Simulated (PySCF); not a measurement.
PySCF input:

```python
from pyscf import gto, scf, dft

mol = gto.M(
    atom='''
    Si   -0.55320785    0.17136907   -0.17273039
    F     1.07473403   -0.08299006    0.27977855
    H    -0.70575794   -1.06312497   -1.11161160
    H    -1.22193838   -0.58913144    1.01183005
    ''',
    basis='def2-tzvpd',
    charge=-1,
    spin=0,
    verbose=4,
)

mf = dft.RKS(mol, xc='tpssh').density_fit(auxbasis='def2-universal-jkfit')
mf.grids.level = 3
mf.conv_tol = 1e-9
mf.max_cycle = 100
mf.max_memory = 1500
mf.kernel()
if not mf.converged:
    mf = mf.newton()
    mf.kernel(mf.make_rdm1())
mf.analyze()
```

**Question.** Predict the final energy.

**Answer.** -390.65341 Eh (TPSSh/def2-TZVPD).

It need not be the lowest isomer of its formula. Whether it binds its extra electron was not tested at this geometry.
